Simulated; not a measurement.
Reactions of `COB(C)N`.

Gas-phase electronic energies from the program, PBE0-D4/def2-TZVP geometries. CCSD(T)/CBS is the MP2 limit (def2-TZVPP, def2-QZVPP) plus CCSD(T) − MP2 in def2-TZVPP, frozen cores. This one scheme is used for every species, atoms too. For atomizations the MP2-based limit and the directly extrapolated one differ by several kJ/mol either way, and by 10 to 25 for some Ge, Se and Sn compounds, so smaller differences from it don't rank the levels. No spin–orbit coupling; open shells (•) take unrestricted orbitals. Spin–orbit coupling would lower the free atoms: a little for B, C, O. One conformer a species, not always the lowest.

**Question.** Order these by ΔE at CCSD(T)/CBS, lowest first. (An estimate is asked.)
A. `COB(C)N` + H₂ → `CBOC` + NH₃
B. `COB(C)N` + `COB(S)OC` → `COB(C)OC` + `COB(N)S`
C. `COB(C)N` → B• + 2 C• + 8 H• + N• + O•
D. `COB(C)N` → `CBNCO`
E. `COB(C)N` → `BNCOC`
F. `COB(C)N` + H₂S → `CB(N)S` + CH₃OH
G. `COB(C)N` + `BN` → `BNB(C)N` + CH₃OH
H. `COB(C)N` + `C[SiH2]C#N` → `CB(N)[SiH2]C#N` + dimethyl ether

**Answer.** B (+1.1 kcal/mol), G (+10.0 kcal/mol), F (+12.4 kcal/mol), A (+19.4 kcal/mol), D (+35.5 kcal/mol), H (+50.1 kcal/mol), E (+57.9 kcal/mol), C (+1232.1 kcal/mol).

Largest T1 diagnostic: 0.014, for B•.

Wall-clock times of runs on species here: PBE0-D4/def2-TZVP vibrational analysis (12 runs), 0.15 s to 2.9 min each. They ran on 2 to 4 threads of various AMD EPYC, Arm Neoverse and Intel Xeon processors (where recorded). Some shared hosts; development build.
